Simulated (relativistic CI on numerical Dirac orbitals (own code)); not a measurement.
# Fr5+: sensitivity of the levels to the model

Base calculation: Dirac-Coulomb-Breit CI, KLI orbitals optimised for each configuration, QED by a radiative potential, valence Slater integrals scaled by 0.85, P86 correlation energy added to each configuration.

CI space (outside the closed core [Xe] 4f14): 5d10 6s2 6p2, 5d10 6s 6p3, 5d10 6s2 6p 6d, 5d10 6p4, 5d10 6s2 6p 5f, 5d10 6s2 6p 6f, 5d10 6s 6p2 6d, 5d10 6s2 6p 7s, 5d10 6s2 6p 7p, 5d10 6s2 6p 6g, 5d10 6s2 5f 6d, 5d10 6s 6p2 6f, 5d10 6s2 6p 7d, 5d10 6s2 6p 8s, 5d10 6s 6p2 5f, 5d10 6s 6p2 6g, 5d10 6s2 6p 8p, 5d10 6s 6p2 7s, 5d10 6s2 6p 5g, 5d10 6s 6p 6d2, 5d9 6s2 6p2 5f, 5d10 6p3 5f, 5d10 6s 6p 5f2, 5d10 6p3 7s, 5d10 6s2 6f 7s, 5d10 6p3 6d, 5d10 6s2 5f 7s, 5d10 6s2 5f2, 5d10 6s 5f2 6d, 5d10 6s2 6d2, 5d10 6s 6d3, 5d10 6p2 5f2, 5d10 6p 5f2 6d, 5d10 6p 5f3, 5d10 6p 5f2 6f, 5d10 6p 5f2 7s, 5d10 6s2 6f2, 5d10 6s 6d 6f2, 5d10 6p2 6d2, 5d10 6p 6d3, 5d10 6p 5f 6d2, 5d10 6p 6d2 6f, 5d10 6p 6d2 7s, 5d10 6s2 5g2, 5d10 6s 5g2 6d, 5d10 6s 6p 5f 6d, 5d10 6s 5f 6d2, 5d10 6s 5f 6d 6f, 5d10 6s 5f 6d 7s, 5d10 6s2 5f 6f. Double excitations out of closed p, d and f shells are left out; levels of such configurations are missing from the list, as are those of other unlisted configurations, and high levels can miss mixing partners. These lack a partner that the ground configuration has and come out too high: 5d9 6s2 6p2 5f, 5d10 6s 6p2 6f, 5d10 6s 6p2 6g, 5d10 6s 6p2 7s, 5d10 6s 6p2 5f.

The lowest level and the first level of each name with at least 55 % of one term (blank where a level has no safe partner in the second run):

| Level | Base (cm⁻¹) | Shift (cm⁻¹) |
| --- | --- | --- |
| 5d10 6s2 6p2 3P_0 | 0.0 | 0.0 |
| 5d10 6s2 6p2 3P_1 | 42991.6 | -42991.6 |
| 5d10 6s2 6p2 1D_2 | 48743.9 |  |
| 5d10 6s2 6p2 3P_2 | 96588.7 |  |
| 5d10 6s2 6p2 1S_0 | 110962.7 | -87362.2 |
| 5d10 6s2 6p 6d 3F°_2 | 196785.8 | -45739.3 |
| 5d10 6s2 6p 5f 3G_3 | 200209.2 |  |
| 5d10 6s 6p3 3D°_3 | 200689.0 | -109859.8 |
| 5d10 6s2 6p 5f 3F_2 | 208426.0 | -76428.4 |
| 5d10 6s 6p3 3P°_0 | 214810.8 | -110874.0 |
| 5d10 6s2 6p 7s 3P°_0 | 237297.5 | -17013.1 |
| 5d10 6s2 6p 7s 3P°_1 | 239263.9 | -18979.4 |
| 5d10 6s2 6p 5f 3F_4 | 251029.3 |  |
| 5d10 6s2 6p 5f 3G_5 | 252199.5 | -118232.4 |
| 5d10 6s2 6p 6d 3F°_4 | 254995.4 | -103948.9 |
| 5d10 6s2 6p 5f 3D_2 | 255667.5 | -114797.5 |
| 5d10 6s2 6p 5f 3D_1 | 258686.4 | -117816.5 |
| 5d10 6s2 6p 6d 3P°_0 | 262339.8 | -97214.7 |
| 5d10 6s2 6p 5f 1G_4 | 263418.9 | -114549.2 |
| 5d10 6s2 6p 5f 1D_2 | 266845.9 | -114686.6 |
| 5d10 6s2 6p 6d 1F°_3 | 274591.3 | -95340.3 |
| 5d10 6s2 6p 7p 3D_1 | 278858.3 |  |

At this charge configurations can still be misplaced by up to about 7 % of their energy. Levels and lines within the n = 5 or 6 shells can be off by up to 10 % or somewhat more, and those that change n by about 2 %, since core polarisation is missing. Levels that differ in their count of f electrons can be misplaced by several ten thousand cm⁻¹, since the correlation energy of f electrons is missing or only estimated; rates across such gaps can be off by orders of magnitude.

Task: One thing was changed in a second run, which moved the levels as shown. Which?
A. configuration mixing switched off
B. self-excluded LDA correlation estimate
C. QED terms removed
D. non-relativistic limit
E. Breit term removed
F. Slater integrals left unscaled

Result: D. Non-relativistic limit. Without relativity the fine structure collapses and s electrons lose their extra binding.

LS names give the leading component of a level, which can be under half, so a name can repeat, a term be missing and a line seem to break the LS rules.

Cost: of two timed runs behind this, the shorter needed 11 s of wall time and the longer 20 s, on one thread of Intel Xeon Platinum 8259CL (Skylake/Cascade Lake). The hosts were shared with other jobs, which can slow a run.
